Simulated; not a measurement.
One change: `C#CO[SiH2]Br` becomes `C#COC=N`.

PBE0-D4/def2-TZVP geometries, multiplicity 1. Each molecule was computed in one conformer, which needn't be the lowest.

Scalar relativity is left out up to krypton.

| property | `C#CO[SiH2]Br` |
| --- | --- |
| HOMO–LUMO gap (ωB97M-V/def2-TZVPP) / eV | 11.28 |
| ideal-gas entropy at 298 K and 1 bar (rigid rotor, harmonic PBE0-D4/def2-TZVP) / J/(mol·K) | 354 |
| HOMO energy (PBE0/def2-TZVPP) / eV | -7.54 |
| HOMO energy (PBE/def2-TZVPP) / eV | -6.25 |
| HOMO energy (B3LYP/def2-TZVPP) / eV | -7.30 |
| size of the dipole moment (PBE/def2-TZVPP) / D | 1.28 |

Problem. What does the change do to each property? (An estimate is asked.)

Solution. Computed: 
```
                                                                                  property  `C#COC=N`  shift
                                                   HOMO–LUMO gap (ωB97M-V/def2-TZVPP) / eV      11.90   0.62
ideal-gas entropy at 298 K and 1 bar (rigid rotor, harmonic PBE0-D4/def2-TZVP) / J/(mol·K)        297    -57
                                                        HOMO energy (PBE0/def2-TZVPP) / eV      -7.81  -0.27
                                                         HOMO energy (PBE/def2-TZVPP) / eV      -6.56  -0.31
                                                       HOMO energy (B3LYP/def2-TZVPP) / eV      -7.58  -0.28
                                            size of the dipole moment (PBE/def2-TZVPP) / D       0.87  -0.41
```

Dipoles are sizes alone; their direction can turn. Modes under 60 cm⁻¹, often nearly free rotors, make the harmonic entropy too high.

B3LYP here is the variant with VWN-RPA as its local correlation; programs differ in this.

Spin–orbit coupling is left out; it splits and shifts lone-pair levels of the heavy atoms by tenths of an eV.

Positive LUMOs are unbound, so they and the gaps depend on the basis.

Wall-clock times of runs on species here (8 atoms): PBE0-D4/def2-TZVPP single point (2 runs), 2.8 to 2.9 s each; B97M-V/def2-TZVPP single point (2 runs), 8.5 to 9 s each; wB97M-V/def2-TZVPP single point (2 runs), 10 to 12 s each; PBE0-D4/def2-TZVP relaxation (2 runs), 26 to 30 s each; PBE0-D4/def2-TZVP vibrational analysis (2 runs), 1.8 to 2.1 min each. They ran on 2 to 4 threads of Arm Neoverse V1. The hosts were shared with other jobs. The program was a development build.
